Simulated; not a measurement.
Consider the cleavage of the Si–Al bond: `[AlH2][SiH2][SiH2]Cl` + `N[SiH3]` → `[SiH3]N[SiH2][SiH2]Cl` + `[AlH3]`.

Gas-phase electronic energies from the program, PBE0-D4/def2-TZVP geometries. CCSD(T)/CBS is the MP2 limit (def2-TZVPP, def2-QZVPP) plus CCSD(T) − MP2 in def2-TZVPP, frozen cores. This one scheme is used for every species. Functionals use def2-TZVPP. Each species was taken in one conformer, which may not be the lowest. Close contacts that the SMILES don't draw, and that count in the energies: Cl···Al 2.53 Å in `[AlH2][SiH2][SiH2]Cl`.

```
             level  ΔE (kJ/mol)
      CAM-B3LYP-D4        -22.9
           ωB97X-V        -13.1
           ωB97M-V        -12.2
           r2SCAN0         -2.3
         CAM-B3LYP        -18.3
RPA@PBE/def2-TZVPP        -14.2
      MP2/def2-SVP        -13.5
  CCSD(T)/def2-SVP         -7.2
```

(1) What does CCSD(T)/CBS give? (An estimate is asked.)

Largest T1 diagnostic among the species: 0.012.

## Answers

(1) The calculation gave: -11.7 kJ/mol. The listed levels differ from it by -11.2, -1.4, -0.5, 9.4, -6.6, -2.5, -1.8, 4.5 kJ/mol.

The D4 term adds −6.8 kJ/mol with B3LYP and −4.3 kJ/mol with PBE0; it sums over pairs of atoms, weighted by their polarisabilities, and B3LYP, whose exchange is more repulsive, gets the larger term. From PBE to PBE0 (25 % exact exchange), in def2-TZVPP and without D4, ΔE moves by −7.6 kJ/mol.

B3LYP here is the variant with VWN-RPA as its local correlation; programs differ in this.

CCSD(T)/CBS has its own doubt, a few kJ/mol and more with outer-core shells, so smaller differences from it don't rank the levels.

Wall-clock times of runs on species here (4 to 13 atoms): CCSD(T)/def2-SVP single point (4 runs), 0.15 to 7 s each; wB97X-V/def2-TZVPP single point (4 runs), 1.3 to 16 s each; PBE0-D4/def2-TZVP relaxation (4 runs), 1.1 s to 1.7 min each; CCSD(T)/def2-TZVPP single point (4 runs), 0.85 s to 10 min each. They ran on 2 to 4 threads of Arm Neoverse V2 or Intel Xeon at 2.5 GHz (where recorded). Some hosts were shared with other jobs. The program was a development build.
